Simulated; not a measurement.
Reactions of C₂H₉NOSi, SMILES `C[Si](C)(N)O`.

Program: an electronic-structure code. Geometries: PBE0-D4/def2-TZVP. ΔE: electronic, gas phase. CCSD(T)/CBS adds triple-zeta CCSD(T) − MP2 to the extrapolated MP2 energy (def2 sets, frozen cores). This one scheme is used for every species. Elements past krypton have def2 core potentials. For Br, Mg, Sn outer-core shells are correlated without core-valence functions, which leaves a few kJ/mol of doubt a bond. Scalar relativity is left out up to krypton. One conformer a species, not always the lowest.

```
                                                         reaction  CCSD/CBS(def2) (eV)  CCSD(T)/CBS(def2) (eV)
         `C[Si](C)(N)O` + `c1ccncc1` → `Cc1cccnc1` + `C[SiH](N)O`                 0.41                    0.40
  `C[Si](C)(N)O` + `[OH][Sn][Br]` → `C[O][Sn][Br]` + `C[SiH](N)O`                 0.97                    0.97
                  `C[Si](C)(N)O` + `C=C` → `C=C[Si](C)(N)O` + CH₄                -0.05                   -0.06
`C[Si](C)(N)O` + `[CH3][Mg][OH]` → `C[O][Mg][CH3]` + `C[SiH](N)O`                 1.10                    1.12
         `C[Si](C)(N)O` + `SB(Cl)Cl` → `CSB(Cl)Cl` + `C[SiH](N)O`                 0.54                    0.53
```

Largest T1 diagnostic: 0.015, for `C[O][Sn][Br]`.

Wall-clock times of runs on species here: PBE0-D4/def2-TZVP vibrational analysis (11 runs), 1.7 s to 4.3 min each. They ran on 2 to 4 threads of various AMD EPYC and Arm Neoverse processors (where recorded), plus one NVIDIA H100 GPU for one of the runs. Some shared hosts and GPUs; development build.
